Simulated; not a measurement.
**Nudged elastic band run: F5H5SiW**

Input file:

```yaml
crystal:
  periodic: [false, false, false]
  atoms:
    - { symbol: W, position_ang: [-0.134695, -0.315439, -0.221508] }
    - { symbol: F, position_ang: [0.068301, -1.100643, 1.464084] }
    - { symbol: F, position_ang: [1.694986, -0.685654, -0.3649] }
    - { symbol: F, position_ang: [0.383888, 1.124534, -1.306386] }
    - { symbol: F, position_ang: [-1.435764, 0.649669, 0.721298] }
    - { symbol: H, position_ang: [-0.181725, -1.965392, -0.63524] }
    - { symbol: F, position_ang: [-1.494104, -0.519039, -1.491514] }
    - { symbol: Si, position_ang: [2.062904, 2.507483, 1.64565] }
    - { symbol: H, position_ang: [3.142168, 1.915765, 2.502592] }
    - { symbol: H, position_ang: [2.621118, 2.978139, 0.33633] }
    - { symbol: H, position_ang: [1.370364, 3.628146, 2.36372] }
    - { symbol: H, position_ang: [1.03856, 1.429632, 1.376775] }
basis:
  gaussian: { orbitals: def2-SVP }
hamiltonian:
  xc: pbe
neb:
  order_check: false
  images: 5
  f_tol: 0.05
  max_iterations: 60
  final_atoms:
    - { symbol: W, position_ang: [0.0900374, 0.42935912, -0.23411796] }
    - { symbol: F, position_ang: [0.62358665, -0.44716134, 2.20247305] }
    - { symbol: F, position_ang: [1.71674196, -0.59327126, -0.00686549] }
    - { symbol: F, position_ang: [-0.59914124, 1.92360017, -1.15700204] }
    - { symbol: F, position_ang: [-1.31070197, 0.89214728, 0.90993263] }
    - { symbol: H, position_ang: [-0.57519995, -1.09101166, 0.1759617] }
    - { symbol: F, position_ang: [0.39519089, -0.14059485, -1.99136457] }
    - { symbol: Si, position_ang: [1.62962131, 2.12672233, 1.04056744] }
    - { symbol: H, position_ang: [2.62535534, 1.45539768, 1.94061977] }
    - { symbol: H, position_ang: [2.35685154, 2.81151281, -0.08829921] }
    - { symbol: H, position_ang: [0.79063137, 3.11380115, 1.80079876] }
    - { symbol: H, position_ang: [1.39302769, -0.83330043, 1.79819692] }
  initial_path:
    images:
      - { positions_ang: [[-0.134695, -0.315439, -0.221508], [0.068301, -1.100643, 1.464084], [1.694986, -0.685654, -0.3649], [0.383888, 1.124534, -1.306386], [-1.435764, 0.649669, 0.721298], [-0.181725, -1.965392, -0.63524], [-1.494104, -0.519039, -1.491514], [2.062904, 2.507483, 1.64565], [3.142168, 1.915765, 2.502592], [2.621118, 2.978139, 0.33633], [1.370364, 3.628146, 2.36372], [1.03856, 1.429632, 1.376775]] }
      - { positions_ang: [[-0.09471995, -0.20304264, -0.15132409], [0.07378123, -0.76834452, 1.70379132], [1.74106839, -0.44174545, -0.27439246], [0.24448359, 1.37254849, -0.83906998], [-1.5781003, 0.4322555, 0.50468696], [-0.12001288, -1.87536142, -0.4601565], [-1.02888601, -0.3035986, -1.61302507], [1.9851997, 2.30355545, 1.39426755], [3.07019201, 1.68120588, 2.19209954], [2.53257208, 2.86810103, 0.14289576], [1.30610391, 3.35626739, 2.18310375], [1.00431922, 1.22535988, 1.60802423]] }
      - { positions_ang: [[-0.0547449, -0.09064628, -0.08114017], [0.07926146, -0.43604604, 1.94349863], [1.78715079, -0.19783689, -0.18388493], [0.10507918, 1.62056299, -0.37175396], [-1.72043659, 0.214842, 0.28807591], [-0.05830076, -1.78533084, -0.28507301], [-0.56366801, -0.0881582, -1.73453614], [1.90749541, 2.09962789, 1.1428851], [2.99821602, 1.44664676, 1.88160708], [2.44402616, 2.75806307, -0.05053848], [1.24184382, 3.08438879, 2.00248751], [0.97007845, 1.02108776, 1.83927346]] }
      - { positions_ang: [[-0.01476986, 0.02175008, -0.01095626], [0.08474169, -0.10374756, 2.18320595], [1.83323318, 0.04607166, -0.09337739], [-0.03432523, 1.86857748, 0.09556206], [-1.86277289, -0.00257149, 0.07146487], [0.00341136, -1.69530025, -0.10998951], [-0.09845002, 0.1272822, -1.85604721], [1.82979111, 1.89570034, 0.89150265], [2.92624002, 1.21208764, 1.57111462], [2.35548024, 2.6480251, -0.24397272], [1.17758372, 2.81251018, 1.82187126], [0.93583767, 0.81681563, 2.07052268]] }
      - { positions_ang: [[0.0201659, 0.15761976, -0.08534349], [0.26435668, -0.21821882, 2.18962832], [1.79440277, -0.16704265, -0.06454009], [-0.22259723, 1.88691838, -0.32195931], [-1.67874925, 0.2956681, 0.35095412], [-0.18945908, -1.49387072, -0.01467244], [0.06609695, 0.03798985, -1.901153], [1.76306784, 1.97270767, 0.94119091], [2.82594513, 1.29319099, 1.694283], [2.35593734, 2.702521, -0.19208155], [1.0485996, 2.9129405, 1.8148471], [1.08823435, 0.26677694, 1.97974743]] }
      - { positions_ang: [[0.05510165, 0.29348944, -0.15973072], [0.44397167, -0.33269008, 2.19605069], [1.75557236, -0.38015695, -0.03570279], [-0.41086924, 1.90525928, -0.73948067], [-1.49472561, 0.59390769, 0.63044338], [-0.38232951, -1.29244119, 0.08064463], [0.23064392, -0.0513025, -1.94625879], [1.69634458, 2.049715, 0.99087918], [2.72565024, 1.37429433, 1.81745138], [2.35639444, 2.75701691, -0.14019038], [0.91961549, 3.01337083, 1.80782293], [1.24063102, -0.28326174, 1.88897217]] }
      - { positions_ang: [[0.0900374, 0.42935912, -0.23411796], [0.62358665, -0.44716134, 2.20247305], [1.71674196, -0.59327126, -0.00686549], [-0.59914124, 1.92360017, -1.15700204], [-1.31070197, 0.89214728, 0.90993263], [-0.57519995, -1.09101166, 0.1759617], [0.39519089, -0.14059485, -1.99136457], [1.62962131, 2.12672233, 1.04056744], [2.62535534, 1.45539768, 1.94061977], [2.35685154, 2.81151281, -0.08829921], [0.79063137, 3.11380115, 1.80079876], [1.39302769, -0.83330043, 1.79819692]] }
```

Run as:

```bash
$ dft run input.yaml --threads 4 --pin off --max-ram 5120MiB --backend cpu --events-out ev --progress --plain --runs-dir out
```

Output, in part (warnings, iteration lines):

```
NEB end point (image 0): max|allowed force component| = 1.607e-2 eV/Å (the criterion of neb.relax_end_points is 1.000e-2)
NEB end point (image 6): max|allowed force component| = 2.808e-2 eV/Å (the criterion of neb.relax_end_points is 1.000e-2)
NEB iter   1: max|band force component| = 1.011e1 eV/Å  barrier→ = 5.2084 eV  barrier← = 4.0193 eV  Δτ_max = 0.2000 Å  (405 SCF iters)
NEB iter   2: max|band force component| = 3.044e0 eV/Å  barrier→ = 3.6299 eV  barrier← = 2.4409 eV  Δτ_max = 0.1956 Å  (224 SCF iters)
NEB iter   3: max|band force component| = 1.373e0 eV/Å  barrier→ = 2.7737 eV  barrier← = 1.5847 eV  Δτ_max = 0.2000 Å  (198 SCF iters)
NEB iter   4: max|band force component| = 2.424e0 eV/Å  barrier→ = 2.3016 eV  barrier← = 1.1126 eV  Δτ_max = 0.1009 Å  (184 SCF iters)
NEB iter   5: max|band force component| = 1.756e0 eV/Å  barrier→ = 1.9478 eV  barrier← = 0.7587 eV  Δτ_max = 0.1020 Å  (176 SCF iters)
NEB iter   6: max|band force component| = 9.385e-1 eV/Å  barrier→ = 1.8565 eV  barrier← = 0.6674 eV  Δτ_max = 0.2000 Å  (179 SCF iters)
NEB iter   7: max|band force component| = 1.243e0 eV/Å  barrier→ = 1.7453 eV  barrier← = 0.5563 eV  Δτ_max = 0.0982 Å  (188 SCF iters)
NEB iter   8: max|band force component| = 8.698e-1 eV/Å  barrier→ = 1.6992 eV  barrier← = 0.5102 eV  Δτ_max = 0.1004 Å  (180 SCF iters)
NEB iter   9: max|band force component| = 5.905e-1 eV/Å  barrier→ = 1.6672 eV  barrier← = 0.4782 eV  Δτ_max = 0.1007 Å  (177 SCF iters)
NEB iter  10: max|band force component| = 5.532e-1 eV/Å  barrier→ = 1.6114 eV  barrier← = 0.4224 eV  CI = image 4  Δτ_max = 0.1000 Å  (181 SCF iters)
NEB iter  11: max|band force component| = 9.136e-1 eV/Å  barrier→ = 1.6580 eV  barrier← = 0.4690 eV  CI = image 4  Δτ_max = 0.1003 Å  (175 SCF iters)
NEB iter  12: max|band force component| = 8.644e-1 eV/Å  barrier→ = 1.6634 eV  barrier← = 0.4743 eV  CI = image 4  Δτ_max = 0.2000 Å  (178 SCF iters)
NEB iter  13: max|band force component| = 9.908e-1 eV/Å  barrier→ = 1.6860 eV  barrier← = 0.4970 eV  CI = image 4  Δτ_max = 0.2000 Å  (194 SCF iters)
NEB iter  14: max|band force component| = 1.261e0 eV/Å  barrier→ = 1.7872 eV  barrier← = 0.5982 eV  CI = image 4  Δτ_max = 0.2000 Å  (187 SCF iters)
NEB iter  15: max|band force component| = 1.989e0 eV/Å  barrier→ = 1.9652 eV  barrier← = 0.7762 eV  CI = image 4  Δτ_max = 0.2000 Å  (179 SCF iters)
NEB iter  16: max|band force component| = 1.221e0 eV/Å  barrier→ = 1.9679 eV  barrier← = 0.7789 eV  CI = image 4  Δτ_max = 0.2000 Å  (185 SCF iters)
NEB iter  17: max|band force component| = 6.216e-1 eV/Å  barrier→ = 1.8708 eV  barrier← = 0.6818 eV  CI = image 4  Δτ_max = 0.2000 Å  (180 SCF iters)
NEB iter  18: max|band force component| = 5.938e-1 eV/Å  barrier→ = 1.7868 eV  barrier← = 0.5978 eV  CI = image 4  Δτ_max = 0.2000 Å  (180 SCF iters)
NEB iter  19: max|band force component| = 6.899e-1 eV/Å  barrier→ = 1.7731 eV  barrier← = 0.5840 eV  CI = image 4  Δτ_max = 0.1021 Å  (171 SCF iters)
NEB iter  20: max|band force component| = 1.685e-1 eV/Å  barrier→ = 1.7645 eV  barrier← = 0.5755 eV  CI = image 4  Δτ_max = 0.2000 Å  (166 SCF iters)
NEB iter  21: max|band force component| = 1.980e-1 eV/Å  barrier→ = 1.7645 eV  barrier← = 0.5755 eV  CI = image 4  Δτ_max = 0.1004 Å  (168 SCF iters)
NEB iter  22: max|band force component| = 2.071e-1 eV/Å  barrier→ = 1.7634 eV  barrier← = 0.5744 eV  CI = image 4  Δτ_max = 0.0502 Å  (170 SCF iters)
NEB iter  23: max|band force component| = 2.367e-1 eV/Å  barrier→ = 1.7632 eV  barrier← = 0.5741 eV  CI = image 4  Δτ_max = 0.0251 Å  (162 SCF iters)
NEB iter  24: max|band force component| = 2.356e-1 eV/Å  barrier→ = 1.7632 eV  barrier← = 0.5742 eV  CI = image 4  Δτ_max = 0.0251 Å  (165 SCF iters)
NEB iter  25: max|band force component| = 1.022e-1 eV/Å  barrier→ = 1.7632 eV  barrier← = 0.5741 eV  CI = image 4  Δτ_max = 0.0503 Å  (166 SCF iters)
NEB iter  26: max|band force component| = 1.114e-1 eV/Å  barrier→ = 1.7631 eV  barrier← = 0.5741 eV  CI = image 4  Δτ_max = 0.0251 Å  (162 SCF iters)
NEB iter  27: max|band force component| = 1.235e-1 eV/Å  barrier→ = 1.7631 eV  barrier← = 0.5741 eV  CI = image 4  Δτ_max = 0.0250 Å  (166 SCF iters)
NEB iter  28: max|band force component| = 1.507e-1 eV/Å  barrier→ = 1.7632 eV  barrier← = 0.5741 eV  CI = image 4  Δτ_max = 0.0125 Å  (166 SCF iters)
NEB iter  29: max|band force component| = 8.333e-2 eV/Å  barrier→ = 1.7631 eV  barrier← = 0.5741 eV  CI = image 4  Δτ_max = 0.0250 Å  (167 SCF iters)
NEB iter  30: max|band force component| = 6.890e-2 eV/Å  barrier→ = 1.7631 eV  barrier← = 0.5740 eV  CI = image 4  Δτ_max = 0.0501 Å  (167 SCF iters)
NEB iter  31: max|band force component| = 1.297e-1 eV/Å  barrier→ = 1.7632 eV  barrier← = 0.5741 eV  CI = image 4  Δτ_max = 0.0250 Å  (164 SCF iters)
NEB iter  32: max|band force component| = 8.276e-2 eV/Å  barrier→ = 1.7631 eV  barrier← = 0.5741 eV  CI = image 4  Δτ_max = 0.0501 Å  (166 SCF iters)
NEB iter  33: max|band force component| = 7.214e-2 eV/Å  barrier→ = 1.7631 eV  barrier← = 0.5740 eV  CI = image 4  Δτ_max = 0.0500 Å  (162 SCF iters)
NEB iter  34: max|band force component| = 7.524e-2 eV/Å  barrier→ = 1.7631 eV  barrier← = 0.5740 eV  CI = image 4  Δτ_max = 0.0250 Å  (161 SCF iters)
NEB iter  35: max|band force component| = 6.266e-2 eV/Å  barrier→ = 1.7635 eV  barrier← = 0.5745 eV  CI = image 4  Δτ_max = 0.0250 Å  (162 SCF iters)
NEB iter  36: max|band force component| = 5.665e-2 eV/Å  barrier→ = 1.7638 eV  barrier← = 0.5748 eV  CI = image 4  Δτ_max = 0.0251 Å  (167 SCF iters)
NEB iter  37: max|band force component| = 1.405e-1 eV/Å  barrier→ = 1.7615 eV  barrier← = 0.5725 eV  CI = image 4  Δτ_max = 0.0251 Å  (166 SCF iters)
NEB iter  38: max|band force component| = 8.770e-2 eV/Å  barrier→ = 1.7622 eV  barrier← = 0.5732 eV  CI = image 4  Δτ_max = 0.0499 Å  (164 SCF iters)
NEB iter  39: max|band force component| = 1.403e-1 eV/Å  barrier→ = 1.7646 eV  barrier← = 0.5756 eV  CI = image 4  Δτ_max = 0.0501 Å  (165 SCF iters)
NEB iter  40: max|band force component| = 1.097e-1 eV/Å  barrier→ = 1.7626 eV  barrier← = 0.5735 eV  CI = image 4  Δτ_max = 0.0501 Å  (163 SCF iters)
NEB iter  41: max|band force component| = 1.938e-1 eV/Å  barrier→ = 1.7609 eV  barrier← = 0.5719 eV  CI = image 4  Δτ_max = 0.1019 Å  (165 SCF iters)
NEB iter  42: max|band force component| = 2.724e-1 eV/Å  barrier→ = 1.7583 eV  barrier← = 0.5692 eV  CI = image 4  Δτ_max = 0.1996 Å  (162 SCF iters)
NEB iter  43: max|band force component| = 4.259e-1 eV/Å  barrier→ = 1.7519 eV  barrier← = 0.5629 eV  CI = image 4  Δτ_max = 0.1007 Å  (170 SCF iters)
NEB iter  44: max|band force component| = 6.047e-1 eV/Å  barrier→ = 1.7313 eV  barrier← = 0.5423 eV  CI = image 4  Δτ_max = 0.1972 Å  (173 SCF iters)
NEB iter  45: max|band force component| = 1.031e0 eV/Å  barrier→ = 1.8458 eV  barrier← = 0.6567 eV  CI = image 4  Δτ_max = 0.1012 Å  (181 SCF iters)
NEB iter  46: max|band force component| = 1.048e0 eV/Å  barrier→ = 1.8190 eV  barrier← = 0.6299 eV  CI = image 4  Δτ_max = 0.2000 Å  (178 SCF iters)
NEB iter  47: max|band force component| = 1.726e0 eV/Å  barrier→ = 1.7067 eV  barrier← = 0.5177 eV  CI = image 5  Δτ_max = 0.0999 Å  (186 SCF iters)
NEB iter  48: max|band force component| = 1.789e0 eV/Å  barrier→ = 1.6097 eV  barrier← = 0.4207 eV  CI = image 5  Δτ_max = 0.1008 Å  (173 SCF iters)
NEB iter  49: max|band force component| = 1.206e0 eV/Å  barrier→ = 1.5325 eV  barrier← = 0.3435 eV  CI = image 5  Δτ_max = 0.2000 Å  (169 SCF iters)
NEB iter  50: max|band force component| = 7.221e-1 eV/Å  barrier→ = 1.4783 eV  barrier← = 0.2892 eV  CI = image 5  Δτ_max = 0.1926 Å  (182 SCF iters)
NEB iter  51: max|band force component| = 6.283e-1 eV/Å  barrier→ = 1.4503 eV  barrier← = 0.2613 eV  CI = image 5  Δτ_max = 0.1845 Å  (170 SCF iters)
NEB iter  52: max|band force component| = 4.197e-1 eV/Å  barrier→ = 1.4644 eV  barrier← = 0.2754 eV  CI = image 5  Δτ_max = 0.2000 Å  (176 SCF iters)
NEB iter  53: max|band force component| = 8.374e-1 eV/Å  barrier→ = 1.4693 eV  barrier← = 0.2802 eV  CI = image 5  Δτ_max = 0.1026 Å  (173 SCF iters)
NEB iter  54: max|band force component| = 4.204e-1 eV/Å  barrier→ = 1.4615 eV  barrier← = 0.2724 eV  CI = image 5  Δτ_max = 0.0994 Å  (181 SCF iters)
NEB iter  55: max|band force component| = 3.627e-1 eV/Å  barrier→ = 1.4498 eV  barrier← = 0.2608 eV  CI = image 5  Δτ_max = 0.0694 Å  (164 SCF iters)
NEB iter  56: max|band force component| = 1.424e-1 eV/Å  barrier→ = 1.4481 eV  barrier← = 0.2591 eV  CI = image 5  Δτ_max = 0.0905 Å  (161 SCF iters)
NEB iter  57: max|band force component| = 1.513e-1 eV/Å  barrier→ = 1.4527 eV  barrier← = 0.2636 eV  CI = image 5  Δτ_max = 0.0458 Å  (162 SCF iters)
NEB iter  58: max|band force component| = 1.636e-1 eV/Å  barrier→ = 1.4530 eV  barrier← = 0.2640 eV  CI = image 5  Δτ_max = 0.0457 Å  (166 SCF iters)
NEB iter  59: max|band force component| = 1.748e-1 eV/Å  barrier→ = 1.4569 eV  barrier← = 0.2679 eV  CI = image 5  Δτ_max = 0.0230 Å  (167 SCF iters)
NEB iter  60: max|band force component| = 1.783e-1 eV/Å  barrier→ = 1.4606 eV  barrier← = 0.2715 eV  CI = image 5  Δτ_max = 0.0230 Å  (168 SCF iters)
Error: NEB band did not converge after 60 iterations: max|band force component| = 1.78e-1 eV/Å (threshold 5.0e-2); raise `neb.max_iterations` in a new run, which can start from the last band evaluated (`neb.initial_path`, with `crystal.atoms` and `neb.final_atoms` set to its first and last images), …
```

It did not converge within its limit. The band didn't meet its force threshold, so its energies are provisional: the largest band force was still 0.18 eV/Å, and over the last iterations the top stayed at 1.46 eV. Neighbouring images lie up to 2.7 Å apart, so the band is torn or far too coarse. Inner images lie below an end point, which means an intermediate or an end that isn't the lowest structure nearby. The orbitals stay closed-shell, which can raise the energy where a bond breaks towards radicals; this wasn't checked here.

Final band (atoms are numbered from 1 in the order of the input):

| image | path coordinate (Å) | energy (kJ/mol) | W1–F2 (Å) | Si8–H12 (Å) | W1–Si8 (Å) |
| --- | --- | --- | --- | --- | --- |
| 0 | 0.00 | 0.0 | 1.87 | 1.51 | 4.04 |
| 1 | 2.14 | -1.2 | 1.87 | 1.51 | 3.92 |
| 2 | 4.28 | 0.1 | 1.87 | 1.51 | 4.19 |
| 3 | 6.42 | 15.2 | 1.89 | 1.51 | 3.38 |
| 4 | 8.56 | 120.6 | 2.45 | 2.36 | 2.65 |
| 5 | 10.70 | 140.9 | 2.37 | 2.36 | 2.63 |
| 6 | 13.36 | 114.7 | 2.64 | 3.06 | 2.62 |

Run time: 9 min on 4 threads of Arm Neoverse V2, with other jobs on the host, peak memory 0.23 GiB.
